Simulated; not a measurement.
Ga(H)2(Cl)(MeCN) (C₂H₅ClGaN), SMILES CC#N.[Cl][GaH2] (of its parts, which are bonded in the computed structure), neutral, multiplicity 1.

Geometry optimised at PBE-D3(BJ)/def2-SVP. The structure was generated by enumeration; whether it is a known compound was not checked.

Two levels are set side by side: PBE/def2-SVPD and PBE0/def2-SVPD. Energy differences of separate SCF runs at the same geometry; the states with an electron removed or added have multiplicity 2 and 2. Differences are taken from unrounded values.

| quantity | PBE |
|---|---|
| vertical ionisation energy (eV) | 9.11 |
| vertical singlet–triplet gap (eV) | 5.23 |

Question: These are the PBE values. What does PBE0 give? (An estimate is asked for; the answer gives what the named calculation found.)

Answer: 
```
quantity                           PBE0  PBE minus PBE0
---------------------------------  ----  --------------
vertical ionisation energy (eV)    9.47           -0.36
vertical singlet–triplet gap (eV)  5.84           -0.61
```
